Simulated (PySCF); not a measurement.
Assigning NMR signals

Numbering as in the mapped SMILES `[CH2:1]=[CH:2][c:3]1[cH:4][n:5][c:6]([CH2:7][CH2:8][SiH3:9])[o:10]1`. Each H is labelled by its parent atom. Ha(C1) is cis to C3; Hb(C1) is trans to C3.

[PySCF 2.14.0 with density-fitted response routines: PBE0/pcSseg-1 with gauge-including orbitals; coordinates at the GFN2-xTB level; equivalent nuclei averaged; gas phase; a single conformation; no relativistic terms]

Shifts are taken against calculated references (same method and geometry level): TMS for ¹³C, ¹H.

Problem. Assign these signals to the numbered atoms. ¹³C{¹H} NMR (computed): δ 169.4, 157.7, 134.6, 129.9, 120.4, 30.2, 8.4.

Solution. 
169.4 → C6, substituted aromatic carbon next to the ring oxygen
157.7 → C3, substituted aromatic carbon next to the ring oxygen
134.6 → C4, aromatic CH next to a ring nitrogen
129.9 → C2, alkene CH: an sp2 carbon of a C=C bond
120.4 → C1, terminal =CH2 carbon: the olefinic region
30.2 → C7, sp3 CH2 on an aromatic ring: saturated and bonded to C and H only
8.4 → C8, sp3 CH2 bonded to Si: an electropositive neighbour leaves it electron-rich and shielded

Problem. Assign these signals to the numbered atoms. ¹H NMR (400 MHz, computed): δ 7.05 (s, 1H), 6.74 (m, 1H), 6.14 (m, 1H), 5.51 (m, 1H), 4.06 (t, 3H), 3.12 (t, 2H), 1.09 (m, 2H).

Solution. 
| δ (ppm) | atoms | environment | reason |
| --- | --- | --- | --- |
| 7.05 | H(C4) | hydrogen on an aromatic CH next to a ring nitrogen | ring-current deshielding |
| 6.74 | H(C2) | hydrogen on an alkene CH | a vinylic proton, deshielded by the sp2 carbon and the C=C anisotropy |
| 6.14 | Ha(C1) | hydrogen on a terminal =CH2 carbon | attached to an sp2 carbon and in the plane of the double bond |
| 5.51 | Hb(C1) | hydrogen on a terminal =CH2 carbon | – |
| 4.06 | H(Si9) | hydrogen on a silicon bonded to C | – |
| 3.12 | H(C7) | hydrogen on an sp3 CH2 on an aromatic ring | benzylic-type position, deshielded by the ring |
| 1.09 | H(C8) | hydrogen on an sp3 CH2 bonded to Si | – |

Shifts are as computed. Against solution values, carbons near 30 ppm lie about +3 ppm off and those near 130 ppm about +5 ppm. Of 1211 compounds with measured shifts, 218 miss one by over three times the rms of a fit or turn the order of signals round; such compounds aren't used in these exercises. No couplings were computed; multiplicities are counted from neighbouring protons, with m where these are inequivalent, close in shift, in a saturated or five-membered ring or joined by F or P, and br s for small geminal =CH2 splittings.

Run time: the PBE0/pcSseg-1 NMR shielding run behind this (21 atoms in its input) needed 40 s (wall time) on one thread of Arm Neoverse V2, with a peak memory of 1 GiB. The host was shared with other jobs.
